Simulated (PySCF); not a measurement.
# Deuteron quadrupole couplings in `C#Cc1ccccc1C(C)=O`

Species: C10H8O.
Atom-mapped SMILES: `[CH:1]#[C:2][c:3]1[cH:4][cH:5][cH:6][cH:7][c:8]1[C:9]([CH3:10])=[O:11]` (hydrogens: H12 on C1; H13 on C4; H14 on C5; H15 on C6; H16 on C7; H17, H18, H19 on C10)

Structure used (GFN2-xTB), in Å, numbered top down from 1:
```xyz
19
C10H8O angstrom
C      1.056    2.770   -0.680
C      0.451    1.771   -0.398
C     -0.391    0.685   -0.056
C     -1.704    0.999    0.303
C     -2.611    0.007    0.620
C     -2.228   -1.324    0.559
C     -0.937   -1.647    0.190
C      0.005   -0.661   -0.105
C      1.369   -1.142   -0.458
C      2.535   -0.255   -0.112
O      1.525   -2.228   -0.971
H      1.627    3.614   -0.929
H     -2.000    2.038    0.327
H     -3.618    0.271    0.906
H     -2.935   -2.105    0.795
H     -0.622   -2.678    0.129
H      2.382    0.248    0.839
H      3.441   -0.856   -0.080
H      2.646    0.502   -0.886
```

Level: PBE0/pcSseg-1 (PySCF, non-relativistic); Q(2H) = 0.00286 b; rigid geometry, the same for H and D, with no vibrational averaging.

Question: Rank these positions by the coupling χzz of a deuteron there, largest first.
A. H12 (alkyne hydrogen)
B. H15 (aromatic hydrogen)
C. H19 (methyl hydrogen)
D. H16 (aromatic hydrogen)

Answer: A (266 kHz), B (220 kHz), D (215 kHz), C (208 kHz).

Give the electric field gradient Vzz (the principal value of largest size), its asymmetry and the 2H coupling at each hydrogen.

```
atom  bonded to  bond length (Å)  Vzz (au)     η  χzz (kHz)
 H12         C1            1.049    0.3952  0.00        266
 H13         C4            1.080    0.3220  0.07        216
 H14         C5            1.080    0.3257  0.06        219
 H15         C6            1.079    0.3270  0.06        220
 H16         C7            1.080    0.3196  0.05        215
 H17        C10            1.087    0.3131  0.04        210
 H18        C10            1.088    0.3123  0.01        210
 H19        C10            1.088    0.3100  0.03        208
```

How does χzz go with the bond length over the 8 C–H bonds?

A straight-line fit has a slope of -14.8 kHz for each 0.01 Å, with a correlation coefficient of -0.99, over lengths from 1.049 to 1.088 Å. The longer bonds have the smaller couplings here.

Give the 2H NMR doublet splittings at H18 for a magnetic field along the z, y and x axes of the gradient: 3χ/2, 3χ(1 + η)/4, 3χ(1 − η)/4.

With |χ| = 209.9 kHz and η = 0.014: 315, 160 and 155 kHz, to first order and without motion.

The structure is a single GFN2-xTB conformer in the gas phase; no vibrational or solvent corrections. GFN2-xTB bond lengths can be off by several hundredths of an ångström, more for odd bonds, and the gradients follow them. The small basis limits the accuracy of the gradients.

The PBE0/pcSseg-1 NMR shielding run behind this (19 atoms in its input) took 38 s of wall time on one thread (processor not recorded).
